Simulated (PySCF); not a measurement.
The PySCF input:
```python
from pyscf import gto, scf, dft

mol = gto.Mole()
mol.atom = '''
    C    -0.03569820   -0.19812946    1.20885066
    N    -0.01154258    0.58084668   -0.01145657
    C    -0.03127914   -0.24555833   -1.20023843
    H     0.79495153   -0.91719079    1.28867119
    H     0.00160531    0.47631350    2.06242479
    H    -0.97233828   -0.75537051    1.24598034
    H     0.81745163    1.16872016   -0.02150966
    H     0.79960582   -0.96714418   -1.24864846
    H     0.00920307    0.39476842   -2.07955436
    H    -0.96781698   -0.80389660   -1.21884120
'''
mol.basis = '3-21g'
mol.verbose = 4
mol.build()

mf = dft.RKS(mol)
mf.xc = 'pbe'
mf.kernel()
```

What does this run give for the Mulliken (on the basis functions themselves) charges in atom order, dipole moment, HOMO-LUMO gap, nuclear repulsion energy, HOMO energy, number of basis functions?


```
Item                                                                                                                                                      Result
------------------------------------------------------------------  --------------------------------------------------------------------------------------------
Mulliken (on the basis functions themselves) charges in atom order  C1 -0.46, N2 -0.55, C3 -0.46, H4 0.17, H5 0.21, H6 0.21, H7 0.27, H8 0.17, H9 0.21, H10 0.21
dipole moment                                                                                                                                             1.06 D
HOMO-LUMO gap                                                                                                                                            6.37 eV
nuclear repulsion energy                                                                                                                              84.5375 Eh
HOMO energy                                                                                                                                             -4.05 eV
number of basis functions                                                                                                                                     41
```
